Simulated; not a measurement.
Consider the isomerisation: `[CH3][InH]/[CH]=C\F` → `C=[C](F)[InH][CH3]`.

Calculated with an electronic-structure code (gas phase, PBE0-D4/def2-TZVP geometries, no zero-point term in ΔE). CBS: MP2 limit from def2 TZ/QZ plus the TZ coupled-cluster correction, frozen cores. Functionals use def2-TZVPP. B3LYP here is the variant with VWN-RPA as its local correlation; programs differ in this. def2 core potentials past Kr. For In outer-core shells are correlated without core-valence functions, which leaves a few kJ/mol of doubt a bond. Each species was taken in one conformer, which may not be the lowest.

(1) Is it downhill or uphill in electronic energy at CCSD(T)/CBS, and by how much? (Estimate.)

(2) What do these levels give: BHLYP-D4, CAM-B3LYP-D4, BLYP, B3LYP, MP2/def2-SVP, CCSD/def2-SVP? (An estimate is asked.)

Largest T1 diagnostic among the species: 0.013.

Answers

(1) Computed: Uphill: ΔE = +13.4 kJ/mol.

(2) The program gave: BHLYP-D4 13.8, CAM-B3LYP-D4 12.1, BLYP 8.1, B3LYP 10.6, MP2/def2-SVP 19.2, CCSD/def2-SVP 16.8 kJ/mol.

At CCSD(T), def2-SVP lies +3.0 kJ/mol from the extrapolated value and def2-TZVPP +0.9 kJ/mol. From BLYP to BHLYP (50 % exact exchange), in def2-TZVPP and without D4, ΔE moves by +5.1 kJ/mol. Leaving LDA and LC-ωPBE aside and taking each functional with its dispersion term where it has one, the values, not all of them listed here, spread over 6.8 kJ/mol, from BLYP-D4 to PBE-QIDH.

Wall times of runs on species here (11 atoms): BLYP-D4/def2-TZVPP single point (2 runs), 2.8 to 3 s each; PBE0-D4/def2-TZVPP single point (2 runs), 3.5 to 4.2 s each; CCSD(T)/def2-SVP single point (2 runs), 11 s each; CCSD(T)/def2-TZVPP single point (2 runs), 5.1 to 5.4 min each. They ran on 4 threads of Arm Neoverse V1 or Arm Neoverse V2. The hosts were shared with other jobs. The program was a development build.
